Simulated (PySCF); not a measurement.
## Orbital energies, ionisation energy and electron affinity

C7H8N2.
SMILES with atom numbers: `[CH3:1]/[N:2]=[CH:3]/[c:4]1[cH:5][cH:6][cH:7][cH:8][n:9]1` (hydrogens: H10, H11, H12 on C1; H13 on C3; H14 on C5; H15 on C6; H16 on C7; H17 on C8)

Cartesian coordinates in Å at the PBE0-D3(BJ)/def2-SVP level; atoms count from 1:
```xyz
17
C7H8N2 angstrom
C      3.5113   -0.1561   -0.0179
N      2.1549    0.2706    0.1479
C      1.2312   -0.5943    0.0926
C     -0.1918   -0.2410    0.2564
C     -0.5862    1.0832    0.4905
C     -1.9403    1.3518    0.6380
C     -2.8479    0.2959    0.5474
C     -2.3517   -0.9863    0.3113
N     -1.0582   -1.2542    0.1687
H      4.0966    0.1246    0.8733
H      3.9669    0.3850   -0.8636
H      3.6262   -1.2447   -0.1893
H      1.4126   -1.6737   -0.0806
H      0.1822    1.8557    0.5493
H     -2.2883    2.3710    0.8222
H     -3.9217    0.4597    0.6573
H     -3.0373   -1.8379    0.2349
```

Level: PBE0/def2-SVPD (PySCF). Frontier orbitals with their largest atomic shares (Löwdin; up to four atoms above 4 %):

```tsv
orbital	ε (eV)	main atoms
HOMO−3	-8.42	C6 25 %, N9 25 %, C5 17 %, C8 10 %
HOMO−2	-7.67	N9 45 %, N2 17 %, C8 8 %, C4 7 %
HOMO−1	-7.39	N2 43 %, N9 14 %, C3 11 %, C1 8 %
HOMO	-7.30	?
LUMO	-1.60	N2 20 %, C4 14 %, C3 14 %, C7 13 %
LUMO+1	-0.83	C6 21 %, C5 19 %, C8 18 %, N9 18 %
LUMO+2	0.94	C7 14 %, C6 14 %, C8 11 %, H16 10 %
```

Task: What vertical ionisation energy does ΔSCF give, and how far is −ε(HOMO) from it?

Result: ΔSCF: 8.99 eV (868 kJ/mol; threshold wavelength 138 nm); ⟨S²⟩ of the doublet left behind is 0.777, against 0.75 for a pure doublet. −ε(HOMO) is 7.30 eV, 1.69 eV below it. In exact Kohn–Sham theory the two would be equal; PBE0 (global hybrid, 25 % exact exchange) falls short of its own ΔSCF value by 19 %. Holes in the HOMO−1 and HOMO−2 were tried too where these lie within 1.2 eV of the HOMO; the lowest converged state counts.

Task: On which atoms does the HOMO lie?

Result: C7 (aromatic CH carbon) 17 %, N2 (imine nitrogen) 15 %, C5 (aromatic CH carbon) 15 %, C4 (substituted aromatic carbon) 14 %, so no atom holds as much as 40 %. The HOMO−1 lies 0.09 eV lower.

Task: And the vertical electron affinity, the fundamental gap, Mulliken's electronegativity and the hardness (with the factor ½)?

Result: EA = -0.05 eV by ΔSCF (−ε(LUMO) = 1.60 eV); a negative value means that the added electron isn't bound at this geometry and level, and the number then depends on the basis. IE − EA = 9.04 eV against an orbital gap of 5.70 eV; (IE + EA)/2 = 4.47 eV; (IE − EA)/2 = 4.52 eV.

Task: Shift the occupied levels rigidly so that −ε(HOMO) equals the ΔSCF value. What binding energies result?

Result: The shift is +1.69 eV: HOMO 8.99, HOMO−1 9.08, HOMO−2 9.36, HOMO−3 10.11 eV. A rigid shift is only a rough guide to the deeper ionisations.

Task: What kinetic energy would electrons from this vertical process carry with Lyman-α light (10.199 eV)?

Result: 10.20 − 8.99 = 1.21 eV.

Geometry: PBE0-D3(BJ)/def2-SVP, one conformer, isolated molecule.

Timing: the TDDFT PBE0/def2-SVPD run behind this (17 atoms in its input) took 6.3 min on one thread (processor not recorded).
